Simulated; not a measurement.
Reactions of `C=NC=N[SiH3]`.

Isolated molecules relaxed with PBE0-D4/def2-TZVP; ΔE leaves out vibrations. CCSD(T)/CBS is the MP2 limit (def2-TZVPP, def2-QZVPP) plus CCSD(T) − MP2 in def2-TZVPP, frozen cores. This one scheme is used for every species. Double bonds are as drawn, so ΔE can hold a change between cis and trans. Functionals use def2-TZVPP. For As outer-core shells are correlated without core-valence functions, which leaves a few kJ/mol of doubt a bond. Scalar relativity is left out up to krypton. One conformer a species, not always the lowest.

| reaction | PBE0-D4 (kJ/mol) | PBE-D4 (kJ/mol) | MP2/CBS(def2) (kJ/mol) |
| --- | --- | --- | --- |
| `C=N/C=N/[SiH3]` + HCl → `[SiH3]/N=C/Cl` + `C=N` | 24 | 20 | 24 |
| `C=N/C=N/[SiH3]` + `OP[SiH3]` → `OP([SiH3])[SiH3]` + `C=NC=N` | 11 | 7 | 25 |
| `C=N/C=N/[SiH3]` + `B[SiH2]F` → `F[SiH2]B[SiH3]` + `C=NC=N` | 36 | 32 | 59 |
| `C=N/C=N/[SiH3]` + `CO[SiH2]C` → `CO[SiH2]C[SiH3]` + `C=NC=N` | 31 | 31 | 38 |
| `C=N/C=N/[SiH3]` + `O[SiH2][SiH3]` → `[SiH3]O[SiH2][SiH3]` + `C=NC=N` | -60 | -55 | -63 |
| `C=N/C=N/[SiH3]` + `O[AsH2]` → `O[AsH][SiH3]` + `C=NC=N` | 8 | 5 | 21 |
| `C=N/C=N/[SiH3]` + `CB(N)O` → `CB(N)O[SiH3]` + `C=NC=N` | -45 | -41 | -48 |

Problem. Give the CCSD(T)/CBS values in the same order. (Best estimate.)

Solution. The program gave: 24, 19, 46, 32, -68, 15, -52 kJ/mol.

Largest T1 diagnostic: 0.015, for `C=N/C=N/[SiH3]`.

Wall-clock times of runs on species here (2 to 15 atoms): PBE-D4/def2-TZVPP single point (17 runs), 0.25 to 3.6 s each on 2 to 4 threads, plus one NVIDIA H100 GPU for one of the runs; PBE0-D4/def2-TZVP vibrational analysis (14 runs), 1.5 s to 2.8 min each on 2 to 4 threads. They ran on various AMD EPYC, Arm Neoverse and Intel Xeon processors (where recorded). Some hosts and some GPUs were shared, so the times are rough. The program was a development build.
